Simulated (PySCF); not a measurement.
A GIAO shielding run with PySCF 2.14 (density fitting, scalar relativity only through the core potential, gas phase) on `[O+]#[C-]->[Au][Br]`, CAuBrO:

```
{"job": {"kind": "nmr", "xc": "PBE0", "basis": {"default": "pcSseg-1", "Au": "def2-TZVP"}}, "charge": 0, "multiplicity": 1}
Au    -0.005737     0.001107    -0.645212
C      0.008783    -0.000483     1.266544
O      0.018076    -0.001970     2.397821
Br    -0.021123     0.001346    -3.019144
```

Hardware: 1 thread of an x86-64 server CPU, shared host. The job also computes population analyses, field gradients.

Question: How large is the calculation?

Answer: 68 electrons, 115 basis functions and 711 auxiliary functions.

Question: How long does it take?

Answer: 9.2 s of wall time, with 15 SCF cycles and 5 response iterations. Times on a shared host scatter by some tens of per cent.

Question: And these other runs on the same molecule and hardware: GIAO shielding at B3LYP/pcSseg-1 (def2-TZVP on Au)?

Answer: B3LYP/pcSseg-1 (def2-TZVP on Au): 115 functions, 9.3 s.
